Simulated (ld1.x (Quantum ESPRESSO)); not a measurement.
## PBEsol ultrasoft dataset for Sr (Z = 38), scalar-relativistic all-electron reference.

The input file (ld1.x (Quantum ESPRESSO) 7.5):

```
&input
   title='Sr', zed=38., rel=1, dft='PBESOL', iswitch=3,
   config='[Kr] 4d0 5s1.5 5p0.5',
   nld=3, rlderiv=3.80, eminld=-5.0, emaxld=5.0, deld=0.02
 /
 &inputp
   pseudotype=3, tm=.true., lloc=-1, rcloc=1.80,
   nlcc=.false.,
   file_pseudopw='Sr.UPF', file_wfcaegen='ae.wfc', file_wfcncgen='nc.wfc', file_beta='beta', file_chi='chi', file_wfcusgen='us.wfc'
 /
6
4S  1  0   2.00   0.00  1.85  1.95  0.0
5S  2  0   1.50   0.00  1.85  1.95  0.0
4P  2  1   6.00   0.00  2.10  2.40  0.0
5P  3  1   0.50   0.00  2.10  2.40  0.0
4D  3  2   0.00   0.00  2.85  3.50  0.0
4D  3  2   0.00   4.30  2.85  3.50  0.0
 &test
   configts(1)='4s2 4p6 4d0 5s1.5 5p0.5'
 /
```

Command:

```bash
ld1.x < Sr.in > Sr.out
```

Resulting log (shortened: banner, matrices, multipoles, cross overlaps and the repeated all-electron block are left out):

```
Program LD1 v.7.5
     --------------------------- All-electron run ----------------------------

     Sr
     scalar relativistic calculation

     atomic number is 38.00
     dft =PBESOL   lsd =0 sic =0 latt =0  beta=0.20 tr2=1.0E-14
     Exchange-correlation= PBESOL
                           (   1   4  10   8   0   0   0)
     mesh =1221 r(mesh) = 100.72700 a.u. xmin = -7.00 dx = 0.01250
     1 Ry =  13.60569312 eV, c = 137.03599908

     n l     nl                  e(Ry)          e(Ha)          e(eV)
     1 0     1S 1( 2.00)     -1170.6146      -585.3073    -15927.0234
     2 0     2S 1( 2.00)      -158.5608       -79.2804     -2157.3296
     2 1     2P 1( 6.00)      -140.9283       -70.4642     -1917.4273
     3 0     3S 1( 2.00)       -24.5474       -12.2737      -333.9849
     3 1     3P 1( 6.00)       -18.8591        -9.4295      -256.5908
     4 0     4S 1( 2.00)        -3.0543        -1.5271       -41.5554
     4 1     4P 1( 6.00)        -1.7253        -0.8626       -23.4736
     3 2     3D 1(10.00)        -9.4599        -4.7300      -128.7086
     4 2     4D 1( 0.00)        -0.1281        -0.0640        -1.7422
     5 0     5S 1( 1.50)        -0.2849        -0.1424        -3.8759
     5 1     5P 1( 0.50)        -0.1148        -0.0574        -1.5613

     final scf error:  7.7E-15 reached in  29 iterations

     Etot =   -6355.067816 Ry,   -3177.533908 Ha,  -86465.102480 eV

     Ekin =    6516.475904 Ry,    3258.237952 Ha,   88661.171393 eV
     Encl =  -15307.416712 Ry,   -7653.708356 Ha, -208268.014293 eV
     Eh   =    2641.784061 Ry,    1320.892030 Ha,   35943.303231 eV
     Exc  =    -205.911069 Ry,    -102.955534 Ha,   -2801.562812 eV

     normalization and overlap integrals

     s(1S/1S) =  1.000000  <r> =   0.0392  <r2> =    0.0021  r(max) =   0.0257
     s(2S/2S) =  1.000000  <r> =   0.1726  <r2> =    0.0351  r(max) =   0.1459
     s(2P/2P) =  1.000000  <r> =   0.1504  <r2> =    0.0277  r(max) =   0.1165
     s(3S/3S) =  1.000000  <r> =   0.4924  <r2> =    0.2784  r(max) =   0.4382
     s(3P/3P) =  1.000000  <r> =   0.4988  <r2> =    0.2905  r(max) =   0.4328
     s(4S/4S) =  1.000000  <r> =   1.3562  <r2> =    2.0915  r(max) =   1.1911
     s(4P/4P) =  1.000000  <r> =   1.5652  <r2> =    2.8251  r(max) =   1.3330
     s(3D/3D) =  1.000000  <r> =   0.4984  <r2> =    0.3030  r(max) =   0.3772
     s(4D/4D) =  1.000000  <r> =   3.3512  <r2> =   14.4758  r(max) =   2.0905
     s(5S/5S) =  1.000000  <r> =   4.2796  <r2> =   20.8479  r(max) =   3.6690
     s(5P/5P) =  1.000000  <r> =   5.7573  <r2> =   38.0806  r(max) =   4.8303

     ------------------------ End of All-electron run ------------------------

     --------------------- Generating US pseudopotential ---------------------

      Generating local potential from pseudized AE potential:
      Matching radius rcloc =   1.8000

      Local pseudo, rcloc= 1.799 Estimated cut-off energy=     7.61 Ry

      Wfc   4S  rcut= 1.845  Using Troullier-Martins method
      Wfc-us  4S rcutus= 1.939  Estimated cut-off energy=    14.03 Ry

      Wfc   5S  rcut= 1.845  Using Troullier-Martins method
      Wfc-us  5S rcutus= 1.939  Estimated cut-off energy=    27.09 Ry

      Wfc   4P  rcut= 2.091  Using Troullier-Martins method
      Wfc-us  4P rcutus= 2.429  Estimated cut-off energy=    14.30 Ry

      Wfc   5P  rcut= 2.091  Using Troullier-Martins method
      Wfc-us  5P rcutus= 2.429  Estimated cut-off energy=    26.33 Ry

      Wfc   4D  rcut= 2.822  Using Troullier-Martins method
      Wfc-us  4D rcutus= 3.534  Estimated cut-off energy=     9.12 Ry

      Wfc   4D  rcut= 2.822  Using Troullier-Martins method
      Wfc-us  4D rcutus= 3.534  Estimated cut-off energy=    15.67 Ry

     ------------------- End of pseudopotential generation -------------------

     Computing logarithmic derivative in   3.78552
     Message from routine run_pseudo:
     Warning: convergence not achieved
     Computing logarithmic derivative in   3.78552
     Computing the partial wave expansion
     R is outside the sphere for l=    0 j= 0.00
     R is outside the sphere for l=    0 j= 0.00
     R is outside the sphere for l=    1 j= 0.00
     R is outside the sphere for l=    1 j= 0.00
     R is outside the sphere for l=    2 j= 0.00
     R is outside the sphere for l=    2 j= 0.00

     ---------------------- Testing the pseudopotential ----------------------

     Sr
     scalar relativistic calculation

     atomic number is 38.00   valence charge is 10.00
     dft =PBESOL   lsd =0 sic =0 latt =0  beta=0.20 tr2=1.0E-14
     mesh =1221 r(mesh) = 100.72700 xmin = -7.00 dx = 0.01250

     n l     nl             e AE (Ry)        e PS (Ry)    De AE-PS (Ry)
     1 0     4S   1( 2.00)       -3.05427       -3.17266        0.11839  !
     2 1     4P   1( 6.00)       -1.72528       -1.83449        0.10921  !
     3 2     4D   1( 0.00)       -0.12805       -0.16647        0.03842  !
     2 0     5S   1( 1.50)       -0.28487       -0.25429       -0.03058  !
     3 1     5P   1( 0.50)       -0.11476       -0.11794        0.00319

     eps = 2.3E-11  iter =201

     Etot =   -6355.067816 Ry,   -3177.533908 Ha,  -86465.102480 eV
     Etotps =   -61.511519 Ry,     -30.755759 Ha,    -836.906849 eV

     Ekin =      17.437866 Ry,       8.718933 Ha,     237.254254 eV
     Encl =    -123.122268 Ry,     -61.561134 Ha,   -1675.163799 eV
     Ehrt =      46.169216 Ry,      23.084608 Ha,     628.164187 eV
     Ecxc =      -8.082032 Ry,      -4.041016 Ha,    -109.961652 eV
     Epseu=       6.085700 Ry,       3.042850 Ha,      82.800161 eV

     ---------------------- End of pseudopotential test ----------------------
```

A Bessel basis up to 400 Ry misses an occupied level by 0.35 Ry, so cutoffs and ghosts were not judged. Its overlap operator is not positive definite in a basis up to 400 Ry (lowest eigenvalue p -0.05), so the file is unfit for use: the generalised eigenproblem breaks down once the basis is large enough, and its test numbers describe a broken file. The potential misses its own reference levels by up to 1.6 eV, so it is not fit for use.

Generation and configuration tests took about 4.1 s on one core of a shared server CPU.

Transferability test of the new file with ld1.x, input:

```
&input
   title='Sr', zed=38., rel=1, dft='PBESOL', iswitch=2,
   config='[Kr] 4d0 5s1.5 5p0.5'
 /
 &test
   file_pseudo='Sr.UPF', nconf=8,
   configts(1)='4s2 4p6 4d0 5s1.5 5p0.5',
   configts(2)='4s2 4p6 4d0 5s2 5p0',
   configts(3)='4s2 4p6 4d0 5s1 5p0',
   configts(4)='4s2 4p6 4d0 5s0 5p0',
   configts(5)='4s2 4p6 4d0 5s1.5 5p0',
   configts(6)='4s2 4p6 4d0 5s0 5p2',
   configts(7)='4s2 4p6 4d1 5s1 5p0',
   configts(8)='4s2 4p6 4d0 5s0 5p1'
 /
```

```bash
ld1.x < Sr.test.in > Sr.test.out
```

Pseudopotential blocks of its output, shortened (energy terms left out; the distinct warnings before each block abridged to one line each):

```
     Warning: convergence not achieved
     ---------------------- Testing the pseudopotential ----------------------

     n l     nl             e AE (Ry)        e PS (Ry)    De AE-PS (Ry)
     1 0     4S   1( 2.00)       -3.05427       -3.17266        0.11839  !
     2 1     4P   1( 6.00)       -1.72528       -1.83449        0.10921  !
     3 2     4D   1( 0.00)       -0.12805       -0.16647        0.03842  !
     2 0     5S   1( 1.50)       -0.28487       -0.25429       -0.03058  !
     3 1     5P   1( 0.50)       -0.11476       -0.11794        0.00319

     eps = 1.2E-12  iter =201

     Etot =   -6355.067816 Ry,   -3177.533908 Ha,  -86465.102480 eV
     Etotps =   -61.511519 Ry,     -30.755759 Ha,    -836.906849 eV

     ---------------------- End of pseudopotential test ----------------------

          Warning: convergence not achieved
     Warning: n=3, l=1 expected 1 nodes, found 2
     ---------------------- Testing the pseudopotential ----------------------

     n l     nl             e AE (Ry)        e PS (Ry)    De AE-PS (Ry)
     1 0     4S   1( 2.00)       -3.00421       -3.16179        0.15758  !
     2 1     4P   1( 6.00)       -1.67627       -1.81897        0.14270  !
     3 2     4D   1( 0.00)       -0.09461       -0.12300        0.02838  !
     2 0     5S   1( 2.00)       -0.25989       -0.23797       -0.02192  !
     3 1     5P   1( 0.00)       -0.09321       -0.09321        0.00000

     eps = 1.2E-09  iter =201

     Etot =   -6355.151999 Ry,   -3177.575999 Ha,  -86466.247847 eV
     Etotps =   -61.585997 Ry,     -30.792998 Ha,    -837.920171 eV
     dEtot_ae =      -0.084183 Ry
     dEtot_ps =      -0.074478 Ry,   Delta E=      -0.009705 Ry

     ---------------------- End of pseudopotential test ----------------------

          Warning: convergence not achieved
     ---------------------- Testing the pseudopotential ----------------------

     n l     nl             e AE (Ry)        e PS (Ry)    De AE-PS (Ry)
     1 0     4S   1( 2.00)       -3.47093       -3.57584        0.10491  !
     2 1     4P   1( 6.00)       -2.13993       -2.23185        0.09192  !
     3 2     4D   1( 0.00)       -0.49912       -0.54934        0.05022  !
     2 0     5S   1( 1.00)       -0.61304       -0.54960       -0.06344  !
     3 1     5P   1( 0.00)       -0.39695       -0.39695        0.00000

     eps = 7.9E-10  iter =201

     Etot =   -6354.718679 Ry,   -3177.359339 Ha,  -86460.352225 eV
     Etotps =   -61.194021 Ry,     -30.597010 Ha,    -832.587064 eV
     dEtot_ae =       0.349137 Ry
     dEtot_ps =       0.317498 Ry,   Delta E=       0.031639 Ry

     ---------------------- End of pseudopotential test ----------------------

          Warning: convergence not achieved
     ---------------------- Testing the pseudopotential ----------------------

     n l     nl             e AE (Ry)        e PS (Ry)    De AE-PS (Ry)
     1 0     4S   1( 2.00)       -4.02085       -4.04967        0.02882  !
     2 1     4P   1( 6.00)       -2.68309       -2.70314        0.02006  !
     3 2     4D   1( 0.00)       -0.97145       -0.97047       -0.00098
     2 0     5S   1( 0.00)       -0.98707       -0.84201       -0.14506  !
     3 1     5P   1( 0.00)       -0.71123       -0.71123        0.00000

     eps = 3.8E+01  iter =201

     Etot =   -6353.917910 Ry,   -3176.958955 Ha,  -86449.457214 eV
     Etotps =   -60.489834 Ry,     -30.244917 Ha,    -823.006125 eV
     dEtot_ae =       1.149906 Ry
     dEtot_ps =       1.021684 Ry,   Delta E=       0.128221 Ry

     ---------------------- End of pseudopotential test ----------------------

          Warning: convergence not achieved
     ---------------------- Testing the pseudopotential ----------------------

     n l     nl             e AE (Ry)        e PS (Ry)    De AE-PS (Ry)
     1 0     4S   1( 2.00)       -3.22590       -3.35971        0.13381  !
     2 1     4P   1( 6.00)       -1.89677       -2.01641        0.11965  !
     3 2     4D   1( 0.00)       -0.28677       -0.35313        0.06636  !
     2 0     5S   1( 1.50)       -0.43179       -0.39104       -0.04075  !
     3 1     5P   1( 0.00)       -0.23991       -0.23991        0.00000

     eps = 7.6E-11  iter =201

     Etot =   -6354.979599 Ry,   -3177.489799 Ha,  -86463.902224 eV
     Etotps =   -61.429104 Ry,     -30.714552 Ha,    -835.785533 eV
     dEtot_ae =       0.088217 Ry
     dEtot_ps =       0.082415 Ry,   Delta E=       0.005802 Ry

     ---------------------- End of pseudopotential test ----------------------

          Warning: convergence not achieved
     ---------------------- Testing the pseudopotential ----------------------

     n l     nl             e AE (Ry)        e PS (Ry)    De AE-PS (Ry)
     1 0     4S   1( 2.00)       -3.19344       -3.25559        0.06215  !
     2 1     4P   1( 6.00)       -1.86083       -1.91943        0.05860  !
     3 2     4D   1( 0.00)       -0.21919       -0.25909        0.03990  !
     2 0     5S   1( 0.00)       -0.34642       -0.29355       -0.05287  !
     3 1     5P   1( 2.00)       -0.16584       -0.15831       -0.00753  !

     eps = 4.8E-11  iter =201

     Etot =   -6354.804952 Ry,   -3177.402476 Ha,  -86461.526038 eV
     Etotps =   -61.308843 Ry,     -30.654422 Ha,    -834.149304 eV
     dEtot_ae =       0.262864 Ry
     dEtot_ps =       0.202676 Ry,   Delta E=       0.060188 Ry

     ---------------------- End of pseudopotential test ----------------------

          Warning: convergence not achieved
     ---------------------- Testing the pseudopotential ----------------------

     n l     nl             e AE (Ry)        e PS (Ry)    De AE-PS (Ry)
     1 0     4S   1( 2.00)       -2.93174       -2.99431        0.06257  !
     2 1     4P   1( 6.00)       -1.61013       -1.66392        0.05379  !
     3 2     4D   1( 1.00)       -0.06650       -0.09075        0.02425  !
     2 0     5S   1( 1.00)       -0.24207       -0.20064       -0.04143  !
     3 1     5P   1( 0.00)       -0.08849       -0.08849        0.00000

     eps = 3.2E+00  iter =201

     Etot =   -6354.980584 Ry,   -3177.490292 Ha,  -86463.915635 eV
     Etotps =   -61.496698 Ry,     -30.748349 Ha,    -836.705199 eV
     dEtot_ae =       0.087232 Ry
     dEtot_ps =       0.014821 Ry,   Delta E=       0.072411 Ry

     ---------------------- End of pseudopotential test ----------------------

          Warning: convergence not achieved
     ---------------------- Testing the pseudopotential ----------------------

     n l     nl             e AE (Ry)        e PS (Ry)    De AE-PS (Ry)
     1 0     4S   1( 2.00)       -3.56352       -3.60753        0.04401  !
     2 1     4P   1( 6.00)       -2.22950       -2.26845        0.03895  !
     3 2     4D   1( 0.00)       -0.56248       -0.58462        0.02214  !
     2 0     5S   1( 0.00)       -0.65671       -0.57328       -0.08343  !
     3 1     5P   1( 1.00)       -0.44268       -0.41426       -0.02842  !

     eps = 3.8E-11  iter =201

     Etot =   -6354.503787 Ry,   -3177.251893 Ha,  -86457.428472 eV
     Etotps =   -61.024973 Ry,     -30.512486 Ha,    -830.287051 eV
     dEtot_ae =       0.564029 Ry
     dEtot_ps =       0.486546 Ry,   Delta E=       0.077483 Ry

     ---------------------- End of pseudopotential test ----------------------
```
